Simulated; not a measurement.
Q: Charge is removed step by step from the 3d down level of Sg3+, starting from [Ar] 3d(up 5, down 5) 4s2 4p6 4d10 4f14 5s2 5p6 5d10 5f14 6s2 6p6 6d3. Calculated with a radial shooting solver on a logarithmic mesh with Libxc functionals: scalar-relativistic Kohn-Sham, LDA (Slater exchange, Perdew-Wang correlation), spin-polarised, spherical densities, finite nucleus; open shells are filled with parallel spins first (spin-orbit coupling, left out, can overturn this in heavy ions); Fermi nuclear charge, rms radius 5.97 fm (estimated from 0.836 A^(1/3) + 0.57 fm). At the starting occupation the eigenvalue is -5408.1 eV. Estimate the energy to remove one whole electron from this level, the eigenvalue at the end, and how far E(n) bends from a straight line.

A: Delta-SCF 5450.9 eV; final eigenvalue -5525.6 eV; the deviation from the straight line is -14.661 eV at 0.5 electron removed, the largest on the grid computed. Slater's transition state (half an electron removed) gives 5466.5 eV. Integrating minus the eigenvalue over the occupation (Janak's theorem) gives 5466.6 eV. In this scalar-relativistic scheme the density is built from large components alone, so the theorem holds only approximately. The mean slope of the eigenvalue, de/dn, is 118 eV per electron.

Timing: 11 timed runs behind this took 0.38 to 0.4 s of wall time each (median 0.38 s), on one thread (processor not recorded).
